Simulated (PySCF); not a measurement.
C₄H₁₂Al₂Br₂, neutral, multiplicity 1. Atoms are numbered in the order given.

```xyz
20

Al     0.0000     1.7267    -0.0070
Al     0.0000    -1.7267    -0.0070
Br    -1.8169     0.0000     0.0113
C      0.0000     2.5994     1.7456
H      0.8948     3.2464     1.8668
H      0.0000     1.8645     2.5760
H     -0.8948     3.2464     1.8668
C      0.0000     2.5617    -1.7779
H      0.8948     3.2059    -1.9132
H     -0.8948     3.2059    -1.9132
H      0.0000     1.8092    -2.5924
Br     1.8169     0.0000     0.0113
C      0.0000    -2.5994     1.7456
H      0.8948    -3.2464     1.8668
H     -0.8948    -3.2464     1.8668
H      0.0000    -1.8645     2.5760
C      0.0000    -2.5617    -1.7779
H      0.8948    -3.2059    -1.9132
H      0.0000    -1.8092    -2.5924
H     -0.8948    -3.2059    -1.9132
```
Charge 0, spin multiplicity 1.

The structure is a stationary point at PBE-D3(BJ)/def2-SVP. The isomer is the one that the SMILES or the coordinates give; other isomers of the formula were not compared.

All values below come from PBE-D3(BJ)/def2-SVP in PySCF.

Frequencies are harmonic and unscaled.

A small imaginary wavenumber (i) marks a very flat motion, where grid noise or a shallow saddle decides the sign.

| mode | ν (cm⁻¹) | IR (km/mol) | moving atoms (share of kinetic energy) |
|---|---|---|---|
| 1 | 13i | 0.0 | C 52 %, Br 23 %, H 19 % |
| 2 | 84 | 0.0 | C 60 %, H 40 % |
| 3 | 93 | 0.0 | H 52 %, C 32 %, Br 16 % |
| 4 | 95 | 0.0 | C 44 %, Br 29 %, H 17 %, Al 10 % |
| 5 | 103 | 0.0 | H 84 %, C 11 % |
| 6 | 105 | 0.0 | H 92 % |
| 7 | 106 | 0.0 | H 93 % |
| 8 | 112 | 0.0 | H 71 %, C 16 %, Br 13 % |
| 9 | 129 | 0.4 | H 46 %, C 37 %, Br 17 % |
| 10 | 132 | 0.0 | C 47 %, Al 31 %, H 22 % |
| 11 | 135 | 2.3 | C 50 %, H 33 %, Br 15 % |
| 12 | 137 | 0.0 | C 35 %, H 35 %, Br 23 % |
| 13 | 148 | 5.5 | C 37 %, Al 25 %, H 19 %, Br 18 % |
| 14 | 152 | 0.0 | Br 52 %, C 23 %, H 19 % |
| 15 | 200 | 0.0 | Al 73 %, Br 25 % |
| 16 | 249 | 102.5 | Al 54 %, Br 27 %, C 12 % |
| 17 | 262 | 0.0 | Al 56 %, Br 19 %, C 15 %, H 10 % |
| 18 | 295 | 56.7 | Al 68 %, Br 20 %, H 12 % |
| 19 | 558 | 76.7 | C 62 %, H 21 %, Al 17 % |
| 20 | 566 | 0.0 | C 60 %, H 22 %, Al 18 % |
| 21 | 588 | 0.0 | H 76 %, C 22 % |
| 22 | 591 | 1.6 | H 75 %, C 23 % |
| 23 | 602 | 0.0 | H 82 %, C 18 % |
| 24 | 605 | 0.0 | H 82 %, C 18 % |
| 25 | 654 | 0.0 | H 74 %, C 21 % |
| 26 | 700 | 204.4 | H 67 %, C 21 %, Al 11 % |
| 27 | 703 | 21.1 | Al 44 %, C 32 %, H 24 % |
| 28 | 704 | 296.0 | H 68 %, C 23 %, Al 10 % |
| 29 | 709 | 142.7 | Al 46 %, C 32 %, H 21 % |
| 30 | 717 | 0.0 | H 68 %, C 22 %, Al 10 % |
| 31 | 1164 | 0.0 | H 78 %, C 22 % |
| 32 | 1164 | 14.3 | H 80 %, C 20 % |
| 33 | 1166 | 54.6 | H 78 %, C 21 % |
| 34 | 1166 | 12.6 | H 80 %, C 20 % |
| 35 | 1370 | 0.0 | H 95 % |
| 36 | 1370 | 0.0 | H 95 % |
| 37 | 1371 | 0.0 | H 95 % |
| 38 | 1372 | 2.0 | H 95 % |
| 39 | 1374 | 1.2 | H 96 % |
| 40 | 1376 | 0.0 | H 96 % |
| 41 | 1380 | 0.0 | H 96 % |
| 42 | 1382 | 4.1 | H 96 % |
| 43 | 2963 | 6.6 | H 97 % |
| 44 | 2963 | 0.0 | H 97 % |
| 45 | 2964 | 5.4 | H 97 % |
| 46 | 2964 | 0.1 | H 97 % |
| 47 | 3057 | 0.0 | H 91 %, C 9 % |
| 48 | 3057 | 0.0 | H 91 %, C 9 % |
| 49 | 3058 | 18.0 | H 91 %, C 9 % |
| 50 | 3058 | 0.0 | H 91 %, C 9 % |
| 51 | 3072 | 1.6 | H 91 %, C 9 % |
| 52 | 3072 | 8.5 | H 91 %, C 9 % |
| 53 | 3072 | 1.1 | H 91 %, C 9 % |
| 54 | 3072 | 6.8 | H 91 %, C 9 % |
